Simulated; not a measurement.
A set of 12 reactions (ligand exchange), with CCSD(T)/CBS values in kJ/mol:

```tsv
reaction	ΔE
`B[NH][GeH]([CH3])[F]` + NH₃ → `[CH3][GeH]([NH2])[F]` + `BN`	-3.5
`O[SiH2]C[SiH](O)O` + HCl → `O[SiH2]C[SiH](O)Cl` + H₂O	-8.0
`[GeH3][SiH]1CS1` + `NC(=O)S` → `O=C(S)[NH][GeH3]` + `C1[SiH2]S1`	-2.5
`[SH][SnH]([Cl])[Cl]` + HCl → `[Cl][SnH]([Cl])[Cl]` + H₂S	-23.3
`BN(C)BC` + CH₃NH₂ → `BNC` + `CBNC`	-54.5
`C=C[Si@@H](O)O[Si@@H](C)O` + HCl → `C[SiH](O)Cl` + `C=C[SiH](O)O`	21.3
`O[SiH](O)Br` + `O[SiH3]` → `O[SiH](Br)O[SiH3]` + H₂O	-23.3
`B[O][GeH2][F]` + `OB[SiH3]` → `BOB[SiH3]` + `[OH][GeH2][F]`	30.4
`Cl[CH2][AlH][SeH]` + CH₃OH → `C[O][AlH][SeH]` + `CCl`	-138.3
`[OH][InH][F]` + `CC(C)N` → `CC(C)[NH][InH][F]` + H₂O	2.9
`F[SiH](F)Cl` + NH₃ → `N[SiH](F)F` + HCl	28.4
`P[PH][GaH2]` + `N[SiH3]` → `[SiH3]NP` + `[PH2][GaH2]`	22.2
```

Computed with an electronic-structure code on PBE0-D4/def2-TZVP structures; ΔE is electronic, products minus reactants. CBS: MP2 limit from def2 TZ/QZ plus the TZ coupled-cluster correction, frozen cores. This one scheme is used for every species. DFT in def2-TZVPP. B3LYP here is the variant with VWN-RPA as its local correlation; programs differ in this. Elements past krypton have def2 core potentials. For Br, Ga, Ge, In, Se, Sn outer-core shells are correlated without core-valence functions, which leaves a few kJ/mol of doubt a bond. Scalar relativity is left out up to krypton. One conformer a species, not always the lowest.

Give the mean, mean absolute and largest difference (level minus CCSD(T)/CBS, kJ/mol) for: PBE-D4, PBE0-D4, ωB97X-V, r2SCAN, PBE0, B3LYP, MP2/def2-TZVPP, SCS-MP2/def2-TZVPP, CCSD/def2-TZVPP, CCSD(T)/def2-TZVPP, HF/def2-QZVPP, MP2/def2-QZVPP, HF/CBS(def2), CCSD/CBS(def2). (Estimate.)

Computed: 
```json
{"level": "PBE-D4", "mean": "3.0", "mean absolute": "7.7", "largest": "16.7"}
{"level": "PBE0-D4", "mean": "1.7", "mean absolute": "5.0", "largest": "12.9"}
{"level": "ωB97X-V", "mean": "-0.6", "mean absolute": "3.9", "largest": "-11.0"}
{"level": "r2SCAN", "mean": "1.6", "mean absolute": "5.6", "largest": "11.4"}
{"level": "PBE0", "mean": "1.6", "mean absolute": "6.2", "largest": "12.9"}
{"level": "B3LYP", "mean": "-0.8", "mean absolute": "8.0", "largest": "17.7"}
{"level": "MP2/def2-TZVPP", "mean": "-0.5", "mean absolute": "2.0", "largest": "-7.7"}
{"level": "SCS-MP2/def2-TZVPP", "mean": "-1.4", "mean absolute": "4.0", "largest": "-11.5"}
{"level": "CCSD/def2-TZVPP", "mean": "-0.7", "mean absolute": "4.1", "largest": "-12.3"}
{"level": "CCSD(T)/def2-TZVPP", "mean": "0.2", "mean absolute": "3.1", "largest": "5.8"}
{"level": "HF/def2-QZVPP", "mean": "-5.3", "mean absolute": "12.2", "largest": "-39.7"}
{"level": "MP2/def2-QZVPP", "mean": "-0.7", "mean absolute": "2.0", "largest": "-5.2"}
{"level": "HF/CBS(def2)", "mean": "-5.3", "mean absolute": "12.3", "largest": "-39.9"}
{"level": "CCSD/CBS(def2)", "mean": "-0.9", "mean absolute": "1.7", "largest": "-6.7"}
```

The largest T1 diagnostic in the set is 0.017, for `[OH][InH][F]` (customary mark 0.02).

CCSD(T)/CBS is a level of theory with its own doubt, and the functionals carry their triple-zeta basis error, so these figures describe this set and don't rank the functionals.

Wall-clock times of runs on species here (2 to 18 atoms): PBE-D4/def2-TZVPP single point (42 runs), 0.2 to 6.5 s each on 2 to 4 threads, plus one NVIDIA H100 GPU for 4 of the runs; PBE0-D4/def2-TZVPP single point (42 runs), 0.2 to 12 s each on 2 to 4 threads, plus one NVIDIA H100 GPU for 4 of the runs; CCSD(T)/def2-QZVPP single point (12 runs), 0.95 to 87 s each on 2 to 4 threads, plus one NVIDIA H100 GPU for 4 of the runs; MP2/def2-QZVPP single point (30 runs), 4.3 to 40 s each on 2 to 4 threads, plus one NVIDIA H100 GPU for 4 of the runs; CCSD(T)/def2-TZVPP single point (42 runs), 0.25 s to 5.2 min each on 2 to 4 threads, plus one NVIDIA H100 GPU for 8 of the runs; PBE0-D4/def2-TZVP vibrational analysis (33 runs), 0.8 s to 4.8 min each on 2 to 4 threads, plus one NVIDIA H100 GPU for one of the runs. They ran on various AMD EPYC and Arm Neoverse processors (where recorded). Some hosts and some GPUs were shared with other jobs. The program was a development build.
